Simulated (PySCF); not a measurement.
C9H12, charge -1, doublet, at a GFN2-xTB geometry (a state made from the parent by changing its charge; the spin is typed, not shown lowest) (in this run its highest filled SCF level lies above zero, so its values depend strongly on the basis, on diffuse functions most of all). Base run: DF-SVWN5/3-21G in PySCF.

PySCF was given this input:
```python
from pyscf import gto, scf, dft

mol = gto.Mole()
mol.atom = '''
    C    -2.45427749   -1.56754393   -0.15194683
    C    -1.20774332   -0.73942144   -0.07341532
    C    -1.23090127    0.64089896   -0.09373912
    C    -0.08780198    1.41659103   -0.02166085
    C    -0.12680279    2.91405995   -0.04444932
    C     1.19653239    0.73481922    0.08056662
    C     1.24106867   -0.64498214    0.10184989
    C     2.57846463   -1.34631524    0.18269051
    C     0.08551732   -1.40339141    0.02991248
    H    -2.57836558   -2.20685123    0.73451687
    H    -3.33947041   -0.93259028   -0.23094101
    H    -2.44509783   -2.24009216   -1.02213488
    H    -2.19726837    1.14484451   -0.17013219
    H     0.31414126    3.35064020    0.86412633
    H    -1.15463578    3.27536327   -0.12174359
    H     0.43810250    3.32739609   -0.89336927
    H     2.10389440    1.32685493    0.13875524
    H     3.33734414   -0.69472376    0.61884649
    H     2.51042234   -2.25200007    0.78854250
    H     2.92255665   -1.63995003   -0.81397650
    H     0.12404001   -2.48718168    0.04866189
'''
mol.basis = '3-21g'
mol.charge = -1
mol.spin = 1
mol.verbose = 4
mol.build()

mf = dft.UKS(mol)
mf.xc = 'lda,vwn'
mf = mf.density_fit(auxbasis='def2-universal-jkfit')
mf.kernel()
```

Each row names what was changed in the base input (with any setting that the change needs).

```json
[
 {"change": "base", "ΔE vs base (eV)": "0.00", "<S^2>": "0.752", "SCF cycles": "13"},
 {"change": "charge = 1; multiplicity = 2", "ΔE vs base (eV)": "6.30", "<S^2>": "0.753", "SCF cycles": "14"},
 {"change": "charge = -2; multiplicity = 1", "ΔE vs base (eV)": "7.46", "<S^2>": "0.000", "SCF cycles": "15"},
 {"change": "charge = -1; multiplicity = 6", "ΔE vs base (eV)": "11.08", "<S^2>": "8.753", "SCF cycles": "15"},
 {"change": "charge = 0; multiplicity = 3", "ΔE vs base (eV)": "2.13", "<S^2>": "2.011", "SCF cycles": "13"},
 {"change": "charge = -1; multiplicity = 6; reference = restricted open-shell", "ΔE vs base (eV)": "11.11", "<S^2>": "8.750", "SCF cycles": "20"},
 {"change": "charge = -1; multiplicity = 4", "ΔE vs base (eV)": "4.48", "<S^2>": "3.753", "SCF cycles": "15"},
 {"change": "reference = restricted open-shell", "ΔE vs base (eV)": "0.01", "<S^2>": "0.750", "SCF cycles": "12"},
 {"change": "charge = 0; multiplicity = 1", "ΔE vs base (eV)": "-1.83", "<S^2>": "0.000", "SCF cycles": "11"}
]
```

Open shells are given as the SCF converged; they aren't shown to be the lowest states, and a large step between rows can be another state.

All states are at the same geometry, so the differences are vertical. Another spin state of an ion may lie lower. Anions depend strongly on diffuse functions, and one that lies above the neutral species isn't bound at this level. A row whose <S^2> is well above S(S+1) is a mixture of spin states.
